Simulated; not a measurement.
Reactions of `Cl[BH][SbH2]`.

Calculated with an electronic-structure code (gas phase, PBE0-D4/def2-TZVP geometries, no zero-point term in ΔE). CCSD(T)/CBS adds triple-zeta CCSD(T) − MP2 to the extrapolated MP2 energy (def2 sets, frozen cores). This one scheme is used for every species. Functionals use def2-TZVPP. Elements past krypton have def2 core potentials. For Sb outer-core shells are correlated without core-valence functions, which leaves a few kJ/mol of doubt a bond. Each species was taken in one conformer, which may not be the lowest. Close contacts that the SMILES don't draw, and that count in the energies: O···B 1.66 Å in `BC(O)O`; O···B 1.70 Å in `BC(O)OBCl`.

```
                                                    reaction  ωB97X-V (kcal/mol)  B2PLYP (kcal/mol)  revPBE-D4 (kcal/mol)  HF/CBS(def2) (kcal/mol)
`Cl[BH][SbH2]` + `N[SiH](O)F` → `N[SiH](F)[O][SbH2]` + `BCl`                -1.9               -1.5                   0.2                     -4.7
                   `Cl[BH][SbH2]` + HCl → `ClBCl` + `[SbH3]`               -21.1              -21.3                 -20.3                    -22.3
        `Cl[BH][SbH2]` + `O[SiH3]` → `[SiH3]OBCl` + `[SbH3]`               -34.3              -34.3                 -31.8                    -37.7
            `Cl[BH][SbH2]` + `C1CO1` → `ClBC1CO1` + `[SbH3]`                -2.9               -2.4                  -2.7                     -2.3
          `Cl[BH][SbH2]` + `BC(O)O` → `BC(O)OBCl` + `[SbH3]`               -30.4              -30.4                 -26.8                    -34.3
```

**Question.** Give the CCSD(T)/CBS values in the same order. (Estimate.)

**Answer.** The program gave: -0.5, -18.8, -32.2, -1.1, -28.3 kcal/mol.

Largest T1 diagnostic: 0.015, for `Cl[BH][SbH2]`.

Wall times of runs on species here (2 to 11 atoms): revPBE-D4/def2-TZVPP single point (13 runs), 0.2 to 3.2 s each; PBE0-D4/def2-TZVP vibrational analysis (13 runs), 1.5 s to 3.2 min each. They ran on 2 to 4 threads of various AMD EPYC and Arm Neoverse processors (where recorded). Some hosts were shared, so the times are rough. The program was a development build.
